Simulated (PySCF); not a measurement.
19F shieldings along a series

GIAO PBE0/pcSseg-1 on GFN2-xTB geometries (PySCF, gas phase, non-relativistic):

| SMILES | IAO charge (e) of F | σ(F) (ppm) |
| --- | --- | --- |
| C#C[C@@H]1CC(F)=C[C@@H]1C | -0.266 | 292.6 |
| C#C[C@@H]1C(F)=C[C@@H]1CC | -0.247 | 259.6 |
| C#C[C@@H]1C(CF)=C[C@@H]1C | -0.330 | 418.0 |
| C#C[Si@@H]1C(F)=C[C@@H]1C | -0.265 | 258.4 |
| C#C[C@@H]1C(F)=C[C@H]1C | -0.247 | 260.6 |

Problem. Fit σ(F) as a line in the IAO charge of F. How well does it hold?

Solution. σ = -231.2 − 1952.2 x, with x in e; correlation -0.97, rms deviation 14.0 ppm, largest 27.7 ppm at `C#C[Si@@H]1C(F)=C[C@@H]1C`. A charge says how many electrons sit at the atom, not how easily they circulate, so such a line holds only within like compounds.

Problem. A further member, `C#C[C@@H]1[C@H](C)C[C@@H]1F`, has x = -0.313. What does the line predict, and what does the calculation give?

Solution. The line gives 379.8 ppm; the calculation 368.1 ppm, a difference of -11.7 ppm, within the usual scatter of the fit.

Time and hardware: 6 timed runs behind this (PBE0/pcSseg-1 NMR shielding; inputs of 15 to 18 atoms) took 47 to 71 s of wall time each (median 63 s), on one thread of Arm Neoverse N1. The hosts were shared with other jobs, which can slow a run.
